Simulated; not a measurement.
Values are calculated unless marked as measured or tabulated.
Md3+, 98 electrons, occupied as [Rn] 5f10 7s2 (not the ground configuration).

Code: a radial shooting solver on a logarithmic mesh with Libxc functionals. Model: Dirac Kohn-Sham, PBE, spin-unpolarised, spherical densities, finite nucleus; open shells are shared between the two j in proportion to 2j + 1; Fermi nuclear charge, rms radius 5.89 fm (estimated from 0.836 A^(1/3) + 0.57 fm).

Energy parts (eV):
total: -974392.45
kinetic: 1263242.44
electron-nucleus: -2576206.21
Hartree: 354080.17
exchange-correlation: -15508.85

Orbitals (lengths in bohr, moments of r in powers of bohr; <r^-3> diverges for s and p1/2; r(max) is where P^2 peaks; r(90%) holds 90 % of the orbital's charge):
orbital,occ.,eigenvalue (eV),r(90%),r(max),<r^-3>
1s1/2,2,-145811.3,0.0221,0.006779,-
2s1/2,2,-28288.36,0.0777,0.04183,-
2p1/2,2,-27415.00,0.0666,0.02891,-
2p3/2,4,-21257.00,0.0819,0.03909,49880
3s1/2,2,-7381.030,0.189,0.1188,-
3p1/2,2,-6970.710,0.181,0.1092,-
3p3/2,4,-5517.591,0.209,0.1292,12900
3d3/2,4,-4871.805,0.186,0.09856,2318
3d5/2,6,-4594.828,0.194,0.1037,1678
4s1/2,2,-2011.984,0.393,0.2633,-
4p1/2,2,-1819.528,0.393,0.2583,-
4p3/2,4,-1423.224,0.448,0.2959,3585
4d3/2,4,-1119.621,0.449,0.2823,616.9
4d5/2,6,-1049.668,0.464,0.2927,433.1
4f5/2,6,-649.6851,0.456,0.2437,112.9
4f7/2,8,-630.1304,0.463,0.2481,104.2
5s1/2,2,-499.9824,0.784,0.5344,-
5p1/2,2,-419.6739,0.812,0.5444,-
5p3/2,4,-315.7614,0.926,0.6185,935.2
5d3/2,4,-197.8822,1.03,0.6524,139.4
5d5/2,6,-182.4103,1.07,0.6752,96.02
6s1/2,2,-103.5924,1.68,1.103,-
6p1/2,2,-78.1574,1.86,1.182,-
6p3/2,4,-59.5567,2.18,1.374,159.4
5f5/2,4.28571,-51.2086,1.50,0.7822,15.06
5f7/2,5.71429,-48.7135,1.54,0.7974,13.58
7s1/2,2,-28.8804,3.83,2.510,-

The highest occupied level is 7s1/2 at -28.880 eV. The electron density at the nucleus is 1.328e+07 e/bohr^3. Summed over all electrons, <r^2> = 58.15 bohr^2, which gives a Langevin (diamagnetic) susceptibility term of -46.1 x 10^-6 cm^3/mol. The density falls to 0.001 e/bohr^3 at r = 4.13 bohr.

Run time: the run behind this took 0.21 s of wall time on one thread (processor not recorded).
